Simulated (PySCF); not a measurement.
Energies: ωB97X-D3(BJ)/ma-def2-SVP (PySCF, density fitting, integration grid level 2) on PBE0-D3(BJ)/def2-SVP structures. Zero-point energies come from unscaled PBE0-D3(BJ)/def2-SVP harmonic frequencies.

**Question.** Rank by ionisation energy (adiabatic, 0 K with zero-point energy, eV), lowest first.
A. `CP(C(F)(F)F)C(F)(F)F` (C3H3F6P)
B. `CCC#CC(C)(C)C` (C8H14)
C. dichlorophenylborane, `ClB(Cl)c1ccccc1` (C6H5BCl2)
D. allylbenzene, `C=CCc1ccccc1` (C9H10)
E. 4-fluoroanisole, `COc1ccc(F)cc1` (C7H7FO)

**Answer.** E (8.21), D (8.77), B (9.01), C (9.49), A (10.04).

Others at the same level:
| molecule | ionisation energy (adiabatic, 0 K with zero-point energy, eV) |
| --- | --- |
| isophosphinoline, `c1ccc2cpccc2c1` (C9H7P) | 8.22 |
| `FC(F)(F)Oc1ccccc1` (C7H5F3O) | 9.04 |

ma-def2-SVP is a small basis, whose errors can reach tens of kJ/mol.

Timing: 7 timed runs behind this (inputs of 13 to 22 atoms) took 36 to 80 min of wall time each (median 68 min), on one thread of various Arm Neoverse and Intel Xeon processors. The hosts were shared, so the times are rough.
